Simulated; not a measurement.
Problem. All-electron calculation, scalar-relativistic Kohn-Sham, LB94 model potential, spin-unpolarised, spherical densities, finite nucleus; Fermi nuclear charge, rms radius of each element as measured or else 0.836 A^(1/3) + 0.57 fm. Program: a radial shooting solver on a logarithmic mesh with Libxc functionals. Response by self-consistent Sternheimer equations with the Hartree and adiabatic LDA kernel, the relativistic mass of each level held fixed and spin-orbit coupling left out. For heavy and open-shell atoms this level of theory can miss by tens of per cent. Estimate the static dipole polarisabilities of Hs+ ([Rn] 5f14 6d5 7s2) and Tb3+ ([Xe] 4f8) and the C6 coefficients of the three pairs.

Solution. alpha = 25.39 and 5.459 bohr^3; C6 = 265.3 (Hs+-Hs+), 83.59 (Hs+-Tb3+), 29.93 (Tb3+-Tb3+) hartree bohr^6.

Run times: of two timed runs behind this, the shorter took 1.4 s of wall time and the longer 2.3 s, on one thread (processor not recorded).
